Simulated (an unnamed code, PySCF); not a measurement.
Ga2(mu-Cl)2(Me)4 (C4H12Cl2Ga2), SMILES [CH3][Ga]([Cl])[CH3].[Ga]([CH3])([CH3])[Cl] (of the two monomers; the molecule is their bridged dimer), neutral, multiplicity 1. Atoms are numbered in the order given.

```xyz
20

Ga     1.6975     0.0000    -0.0015
Ga    -1.6975     0.0000    -0.0015
Cl     0.0000    -1.6934     0.0110
C      2.4454     0.0000     1.8035
H      3.0693     0.8924     1.9642
H      1.6360     0.0000     2.5472
H      3.0693    -0.8924     1.9642
C      2.4170     0.0000    -1.8181
H      3.0383     0.8924    -1.9887
H      3.0383    -0.8924    -1.9887
H      1.5962     0.0000    -2.5492
Cl     0.0000     1.6934     0.0110
C     -2.4454     0.0000     1.8035
H     -3.0693     0.8924     1.9642
H     -3.0693    -0.8924     1.9642
H     -1.6360     0.0000     2.5472
C     -2.4170     0.0000    -1.8181
H     -3.0383     0.8924    -1.9887
H     -1.5962     0.0000    -2.5492
H     -3.0383    -0.8924    -1.9887
```
Charge 0, spin multiplicity 1.

The structure is a stationary point at PBE0-D3(BJ)/def2-SVP. The isomer is the one that the SMILES or the coordinates give; other isomers of the formula were not compared.

Vertical ionisation energy (IE) and electron affinity (EA) in eV. Rows of orbital energies are one-electron estimates. Where ΔSCF, EOM or ADC give a negative EA the extra electron is unbound and the value depends on the basis.

```tsv
level	IE	EA
−ε(HOMO), −ε(LUMO), CAM-B3LYP/def2-SVP (PySCF)	8.92	-1.31
−ε(HOMO), −ε(LUMO), PBE/def2-SVP (PySCF)	6.34	0.47
ΔSCF, PBE0/def2-SVPD (unnamed code), final states of multiplicity 2 and 2	9.27	-0.70
ΔSCF, PBE/def2-SVPD (unnamed code), final states of multiplicity 2 and 2	___	___
```

Some entries are withheld; supply them. (An estimate is asked for; the answer gives what the named calculation found.)


- ΔSCF, PBE/def2-SVPD (unnamed code), final states of multiplicity 2 and 2, IE: 8.72
- ΔSCF, PBE/def2-SVPD (unnamed code), final states of multiplicity 2 and 2, EA: -0.49

What vertical singlet–triplet gap does ΔSCF give with PBE/def2-SVPD (unnamed code)? (An estimate is asked for; the answer gives what the named calculation found.)

5.66 eV (triplet above singlet where positive).
